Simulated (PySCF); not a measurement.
Intended: ClGa, singlet, geometry from GFN2-xTB (such geometries of metal compounds can be far from the true shape), PySCF with PBE/6-31G.

PySCF was given this input:
```python
from pyscf import gto, scf, dft

mol = gto.M(
    atom='''
Ga   -0.00000000   -0.00000000   -0.76826455
Cl    0.00000000    0.00000000    1.40095300
''',
    basis='6-31g',
    verbose=3,
)

mf = dft.RKS(mol)
mf.xc = 'pbe,lyp'
mf.kernel()
```

Output, abridged:

```
converged SCF energy = -2384.30615416396
```

Problem. Diagnose this run.

Solution. The correlation part of another functional was typed. The run ends without an error, but with the wrong result: -2384.30615 Eh against -2384.24687 Eh for the correct input (-37.20 kcal/mol). Signs: functional in use pbe,lyp in place of pbe. Mend: 'pbe'.
```diff
 mf = dft.RKS(mol)
-mf.xc = 'pbe,lyp'
+mf.xc = 'pbe'
 mf.kernel()
```
